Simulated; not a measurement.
A CCSD(T) single point on CH7BFNOSi (`CBO[SiH](N)F`).

```yaml
crystal:
  periodic: [false, false, false]
  atoms:
    - {symbol: C, position_ang: [-0.625605, -2.444191, -0.230694]}
    - {symbol: B, position_ang: [-0.398996, -1.098309, 0.521078]}
    - {symbol: O, position_ang: [-0.123893, 0.040252, -0.166205]}
    - {symbol: Si, position_ang: [0.106463, 1.590436, 0.309256]}
    - {symbol: N, position_ang: [1.316272, 2.219245, -0.685719]}
    - {symbol: F, position_ang: [-1.308524, 2.311840, 0.151537]}
    - {symbol: H, position_ang: [-1.617415, -2.842650, 0.012359]}
    - {symbol: H, position_ang: [-0.535337, -2.362655, -1.315172]}
    - {symbol: H, position_ang: [0.082365, -3.199415, 0.129255]}
    - {symbol: H, position_ang: [-0.459619, -1.038029, 1.725382]}
    - {symbol: H, position_ang: [0.468192, 1.724476, 1.732192]}
    - {symbol: H, position_ang: [1.720442, 3.125241, -0.519154]}
    - {symbol: H, position_ang: [1.396055, 1.939057, -1.649315]}
basis:
  gaussian: {orbitals: def2-TZVPP}
correlation: {method: ccsd_t}
```

```sh
$ dft run in.yaml --threads 2 --pin off --events-out ev --progress --plain --max-ram 22528MiB --backend cuda --devices 0, --max-vram 18GiB
```

Log, shortened:

```
Functional definition: HF
1755 factors; integrals over basis functions are off by at most 9.7e-4 eV
mean field evaluation 1: about -15903.5809 eV, gradient 5.5e1 eV
mean field evaluation 2: about -15903.8211 eV, gradient 5.6e1 eV
mean field evaluation 4: about -15909.7633 eV, gradient 4.5e0 eV
mean field evaluation 8: about -15909.8439 eV, gradient 3.3e-1 eV
mean field -15909.84426781 eV, -584.6759927622 hartree, gradient 5.7e-6 eV, S^2 0.000000; 0 other end points of the search recorded, 0 dependent functions left out
10 core orbitals not correlated: weight in the atoms' cores, before any rotation towards them, 1.000 or more for the frozen orbitals, at most 0.000 for the correlated occupied ones
reference -15909.84426781 eV, -584.6759927622 hartree; 18, 18 occupied and 267, 267 virtual orbitals, 1755 factors
second order -29.59218823 eV of doubles, -0.00000000 eV of singles
cycle   1  -29.92866982 eV  change   -3.4e-1 eV  update   1.1e-1
cycle   2  -30.56232138 eV  change   -6.3e-1 eV  update   3.1e-2
cycle   3  -30.71040384 eV  change   -1.5e-1 eV  update   1.6e-2
cycle   4  -30.69445519 eV  change    1.6e-2 eV  update   3.8e-3
cycle   5  -30.69283687 eV  change    1.6e-3 eV  update   1.8e-3
cycle   6  -30.69370076 eV  change   -8.6e-4 eV  update   5.5e-4
cycle   7  -30.69344735 eV  change    2.5e-4 eV  update   2.1e-4
cycle   8  -30.69335818 eV  change    8.9e-5 eV  update   6.3e-5
cycle   9  -30.69338565 eV  change   -2.7e-5 eV  update   2.5e-5
perturbative correction -1.05791067 eV, -0.0388775002 hartree
Total energy: -15941.59556414 eV, -585.8428313804 hartree
```

Run time 4.2 s (2 threads of an AMD EPYC 7R13 on a shared host and a share of an NVIDIA H100 80 GB); peak host memory 0.82 GiB.

Correlation energy per correlated electron: -0.882 eV. T1 diagnostic: 0.0118.
